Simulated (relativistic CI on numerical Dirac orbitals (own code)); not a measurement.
## Og LII: computed level list

These numbers are calculated, not measured: Dirac-Coulomb-Breit CI, orbitals from a KLI potential per configuration, model QED, unscaled Slater integrals (own radial code, finite nucleus).

Configurations in the expansion (outside the closed core [Kr] 4d10): 4f¹⁴5s²5p⁵, 4f¹⁴5s²5p⁴5d, 4f¹⁴5s5p⁶, 4f¹⁴5s²5p⁴5f, 4f¹⁴5s5p⁵5d, 4f¹⁴5s²5p⁴5g, 4f¹⁴5s5p⁵5f, 4f¹⁴5s²5p³5d5f, 4f¹⁴5s²5p⁴6s, 4f¹⁴5s5p⁵5g, 4f¹³5s²5p⁶, 4f¹⁴5s5p⁴5d². Double excitations out of closed p, d and f shells are left out; levels of such configurations are missing from the list, as are those of other unlisted configurations, and high levels can miss mixing partners.

The lowest level is 4f¹⁴5s²5p⁵ ²P°3/2, with 100 % of that term; Hund's rules for 4f¹⁴5s²5p⁵ give ²P° with J = 3/2, in agreement.

```
No.      Configuration  Term     J   E (eV)    %       jj configuration (%)
  1         4f¹⁴5s²5p⁵   ²P°   3/2    0.000  100              5p3/2^3 (100)
  2          5p⁴(3P)5d    ⁴D   3/2  182.212   33        5p3/2^2 5d3/2 (100)
  3          5p⁴(3P)5d    ⁴D   5/2  185.736   34         5p3/2^2 5d3/2 (98)
  4          5p⁴(3P)5d    ⁴P   1/2  186.052   51         5p3/2^2 5d3/2 (99)
  5          5p⁴(3P)5d    ²F   7/2  187.095   37        5p3/2^2 5d3/2 (100)
  6          5p⁴(1S)5d    ²D   3/2  196.316   67         5p3/2^2 5d3/2 (99)
  7          5p⁴(1D)5d    ²F   7/2  241.964   49        5p3/2^2 5d5/2 (100)
  8          5p⁴(3P)5d    ⁴F   9/2  242.973   67        5p3/2^2 5d5/2 (100)
  9          5p⁴(3P)5d    ²P   1/2  247.869   61         5p3/2^2 5d5/2 (99)
 10          5p⁴(1S)5d    ²D   5/2  256.022   55        5p3/2^2 5d5/2 (100)
 11          5p⁴(3P)5d    ²P   3/2  262.381   44         5p3/2^2 5d5/2 (99)
 12          5p⁴(3P)5d    ²D   5/2  266.663   63         5p3/2^2 5d5/2 (98)
 13         4f¹⁴5s²5p⁵   ²P°   1/2  380.216   99         5p1/2 5p3/2^4 (99)
 14          5p⁴(1D)5f   ²F°   5/2  483.643   42        5p3/2^2 5f5/2 (100)
 15          5p⁴(1D)5f   ²D°   3/2  485.295   38         5p3/2^2 5f5/2 (99)
 16          5p⁴(3P)5f   ⁴F°   7/2  487.007   37         5p3/2^2 5f5/2 (93)
 17          5p⁴(3P)5f   ⁴D°   1/2  488.184   67         5p3/2^2 5f5/2 (99)
 18          5p⁴(3P)5f   ²G°   9/2  488.370   37        5p3/2^2 5f5/2 (100)
 19          5p⁴(1S)5f   ²F°   5/2  497.334   61         5p3/2^2 5f5/2 (93)
 20          5p⁴(1D)5f   ²G°   9/2  501.825   50         5p3/2^2 5f7/2 (99)
 21          5p⁴(3P)5f   ⁴G°  11/2  502.793   67        5p3/2^2 5f7/2 (100)
 22          5p⁴(3P)5f   ²D°   3/2  507.108   49         5p3/2^2 5f7/2 (99)
 23          5p⁴(3P)5f   ²F°   7/2  510.949   59         5p3/2^2 5f7/2 (94)
 24          4f¹⁴5s5p⁶    ²S   1/2  511.172   93                    5s (93)
 25          5p⁴(3P)5f   ²D°   5/2  512.920   48         5p3/2^2 5f7/2 (93)
 26          5p⁴(1S)5f   ²F°   7/2  515.502   65         5p3/2^2 5f7/2 (99)
 27          5p⁴(3P)5d    ⁴D   1/2  558.185   81   5p1/2 5p3/2^3 5d3/2 (98)
 28          5p⁴(3P)5d    ⁴F   3/2  563.094   35   5p1/2 5p3/2^3 5d3/2 (98)
 29          5p⁴(3P)5d    ⁴F   5/2  565.919   50   5p1/2 5p3/2^3 5d3/2 (99)
 30          5p⁴(1D)5d    ²G   7/2  566.848   59   5p1/2 5p3/2^3 5d3/2 (99)
 31          5p⁴(1D)5d    ²P   1/2  580.620   32   5p1/2 5p3/2^3 5d3/2 (94)
 32          5p⁴(3P)5d    ²D   5/2  580.632   43   5p1/2 5p3/2^3 5d3/2 (99)
 33          5p⁴(1D)5d    ²P   3/2  581.240   36   5p1/2 5p3/2^3 5d3/2 (98)
 34          5p⁴(3P)6s    ⁴P   5/2  611.290   67            5p3/2^2 6s (99)
 35          5p⁴(3P)6s    ²P   3/2  615.222   55            5p3/2^2 6s (98)
 36          5p⁴(3P)5d    ⁴D   7/2  619.968   47  5p1/2 5p3/2^3 5d5/2 (100)
 37          5p⁴(1S)6s    ²S   1/2  622.220   65            5p3/2^2 6s (99)
 38          5p⁴(3P)5d    ²P   3/2  623.491   50   5p1/2 5p3/2^3 5d5/2 (98)
 39          5p⁴(1D)5d    ²G   9/2  625.099   67   5p1/2 5p3/2^3 5d5/2 (99)
 40          5p⁴(3P)5d    ²F   5/2  625.180   45   5p1/2 5p3/2^3 5d5/2 (99)
 41          5p⁴(1D)5d    ²D   5/2  628.212   46   5p1/2 5p3/2^3 5d5/2 (98)
 42          5p⁴(1D)5d    ²F   7/2  631.420   73   5p1/2 5p3/2^3 5d5/2 (99)
 43          5p⁴(3P)5d    ²D   3/2  648.342   64   5p1/2 5p3/2^3 5d5/2 (97)
 44          5p⁴(3P)5d    ²P   1/2  651.875   63   5p1/2 5p3/2^3 5d5/2 (96)
 45  5p³(2P°)5d<3F°>5f    ⁴I   9/2  662.932   29     5p3/2 5d3/2 5f5/2 (99)
 46  5p³(2P°)5d<3D°>5f    ⁴H   7/2  665.044   34     5p3/2 5d3/2 5f5/2 (99)
 47  5p³(2P°)5d<3P°>5f    ⁴G   5/2  668.715   51    5p3/2 5d3/2 5f5/2 (100)
 48  5p³(2P°)5d<1F°>5f    ²I  11/2  669.940   25     5p3/2 5d3/2 5f5/2 (95)
 49     4f¹⁴5s²5p³5d5f    ²D   3/2  670.965   25     5p3/2 5d3/2 5f5/2 (99)
 50  5p³(2P°)5d<3D°>5f    ⁴D   1/2  671.040   44     5p3/2 5d3/2 5f5/2 (99)
 51     4f¹⁴5s²5p³5d5f    ²F   5/2  671.506   23     5p3/2 5d3/2 5f5/2 (98)
 52  5p³(2P°)5d<1F°>5f    ²G   7/2  673.570   23     5p3/2 5d3/2 5f5/2 (96)
 53  5p³(2P°)5d<3F°>5f    ⁴G   5/2  679.737   29     5p3/2 5d3/2 5f5/2 (98)
 54  5p³(2P°)5d<3D°>5f    ⁴G   7/2  680.051   25     5p3/2 5d3/2 5f5/2 (93)
 55  5p³(2P°)5d<3D°>5f    ⁴F   3/2  681.278   40     5p3/2 5d3/2 5f5/2 (95)
 56  5p³(2P°)5d<1F°>5f    ²H   9/2  682.610   23     5p3/2 5d3/2 5f5/2 (90)
 57  5p³(2P°)5d<1F°>5f    ²D   3/2  684.854   23     5p3/2 5d3/2 5f5/2 (97)
 58     4f¹⁴5s²5p³5d5f    ²D   5/2  686.417   20     5p3/2 5d3/2 5f5/2 (88)
 59  5p³(2P°)5d<3F°>5f    ⁴P   1/2  687.739   35     5p3/2 5d3/2 5f5/2 (97)
 60  5p³(2P°)5d<1D°>5f    ²H  11/2  688.735   26     5p3/2 5d3/2 5f7/2 (96)
 61  5p³(2P°)5d<1D°>5f    ²G   9/2  690.273   22     5p3/2 5d3/2 5f7/2 (93)
 62  5p³(2P°)5d<3F°>5f    ²G   7/2  692.099   22     5p3/2 5d3/2 5f7/2 (96)
 63        4f¹⁴5s5p⁵5d   ⁴P°   1/2  692.265   89      5s 5p3/2^3 5d3/2 (99)
 64  5p³(2P°)5d<3F°>5f    ⁴I  13/2  693.821   28     5p3/2 5d3/2 5f7/2 (91)
 65     4f¹⁴5s²5p³5d5f    ²D   5/2  694.086   21     5p3/2 5d3/2 5f7/2 (97)
 66  5p³(2P°)5d<1D°>5f    ²P   3/2  694.462   23     5p3/2 5d3/2 5f7/2 (96)
 67  5p³(2P°)5d<3P°>5f    ⁴G   9/2  695.043   20     5p3/2 5d3/2 5f7/2 (94)
 68  5p³(2P°)5d<3P°>5f    ⁴D   7/2  695.950   32     5p3/2 5d3/2 5f7/2 (97)
 69  5p³(2P°)5d<1F°>5f    ²G   9/2  696.293   26     5p3/2 5d3/2 5f7/2 (92)
 70  5p³(2P°)5d<1F°>5f    ²F   7/2  697.364   22     5p3/2 5d3/2 5f7/2 (91)
```

Energies count from the lowest computed level; ° marks odd parity. Percentages are summed over parent terms; the parents shown are those of the largest component, closed shells are left out there, and <> holds an intermediate term. Filled j subshells are mostly left out of the jj labels.

The mean weight of the leading LS term, summed over parents, in these 70 levels is 46 %, and that of the leading jj configuration (from the same eigenvectors) 97 %, so jj coupling describes them better and the LS labels are nominal.

At this charge energies of transitions that change n are usually good to better than 1 %, and those within a shell (Δn = 0) to a few per cent.

LS names give the leading component of a level, which can be under half, so a name can repeat, a term be missing and a line seem to break the LS rules.

The calculation behind this took 0.76 s on one thread of Intel Xeon 6975P-C (Granite Rapids). The host was shared with other jobs.
